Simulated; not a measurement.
Reactions of C2H7ClO2SSi (`CO[Si](S)(Cl)OC`).

Program: an electronic-structure code. Geometries: PBE0-D4/def2-TZVP. ΔE: electronic, gas phase. CCSD(T)/CBS is the MP2 limit (def2-TZVPP, def2-QZVPP) plus CCSD(T) − MP2 in def2-TZVPP, frozen cores. This one scheme is used for every species. Functionals use def2-TZVPP. Open shells (•) are unrestricted, without spin–orbit coupling. Elements past krypton have def2 core potentials. For Se, Ta outer-core shells are correlated without core-valence functions, which leaves a few kJ/mol of doubt a bond. Scalar relativity is left out up to krypton. One conformer a species, not always the lowest.

| reaction | ωB97X-V (kJ/mol) | PBE0-D4 (kJ/mol) | CCSD(T)/CBS(def2) (kJ/mol) |
| --- | --- | --- | --- |
| `CO[Si](S)(Cl)OC` + `C[SeH]` → `CO[Si](Cl)(OC)[Se]C` + H₂S | 0 | -2 | -5 |
| `CO[Si](S)(Cl)OC` + `C[SiH2]O` → `CO[SiH](S)Cl` + `COC[SiH2]O` | 215 | 214 | 222 |
| `CO[Si](S)(Cl)OC` + H₂ → `CO[SiH](Cl)OC` + H₂S | 47 | 51 | 49 |
| `CO[Si](S)(Cl)OC` → `CO[SiH](S)Cl` + `C=O` | 228 | 232 | 227 |
| `CO[Si](S)(Cl)OC` + `CCN(C)BCl` → `CCN(C)[Si](Cl)(OC)OC` + `SBCl` | 57 | 59 | 60 |
| `CO[Si](S)(Cl)OC` + `FCCCl` → `CO[SiH](S)Cl` + `COC(F)CCl` | 138 | 138 | 146 |
| `CO[Si](S)(Cl)OC` + `COB(O)F` → `CO[Si](F)(S)Cl` + `COB(O)OC` | -17 | -16 | -18 |
| `CO[Si](S)(Cl)OC` → `C[O]`• + `CO[Si](S)Cl`• | 510 | 486 | 528 |
| `CO[Si](S)(Cl)OC` + H–F → `CO[Si](F)(S)Cl` + CH₃OH | -33 | -31 | -29 |
| `CO[Si](S)(Cl)OC` + `[OH][Ta]([OH])([F])([F])[F]` → `CO[Si](F)(S)Cl` + `C[O][Ta]([OH])([OH])([F])[F]` | -17 | -20 | -27 |

Largest T1 diagnostic: 0.019, for `C[O]`•.

Wall times of runs on species here (2 to 24 atoms): PBE0-D4/def2-TZVPP single point (24 runs), 0.05 to 20 s each on 2 to 6 threads, plus one NVIDIA H100 GPU for 7 of the runs; PBE0-D4/def2-TZVP vibrational analysis (14 runs), 0.15 s to 2.7 min each on 2 to 4 threads, plus one NVIDIA H100 GPU for one of the runs. They ran on various AMD EPYC, Arm Neoverse and Intel Xeon processors (where recorded). Some hosts and some GPUs were shared, so the times are rough. The program was a development build.
